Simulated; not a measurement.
Harmonic frequencies (cm⁻¹) at PBE0-D4/def2-TZVP from the program: 39, 89, 151, 199, 237, 268, 352, 549, 647, 680, 707, 821, 954, 978, 1052, 1233, 1255, 1412, 1446, 1493, 1500, 3044, 3061, 3098, 3110, 3122, 3906.

Each molecule was computed in one conformer, which needn't be the lowest.

Which molecule is it?
A. `CC[O][GaH2]`
B. `C[O][Ga]([CH3])[F]`
C. `O=C=[N][Ga]([N]=C=O)[N]=C=O`
D. `C[CH2][Ga]([OH])[F]`

D.

Wall times of runs on species here: PBE0-D4/def2-TZVP vibrational analysis (4 runs), 88 s to 3.5 min each. They ran on 2 to 4 threads of AMD EPYC 7R13 or Arm Neoverse V1 (where recorded), plus one NVIDIA H100 GPU for 2 of the runs. Some shared hosts and GPUs; development build.
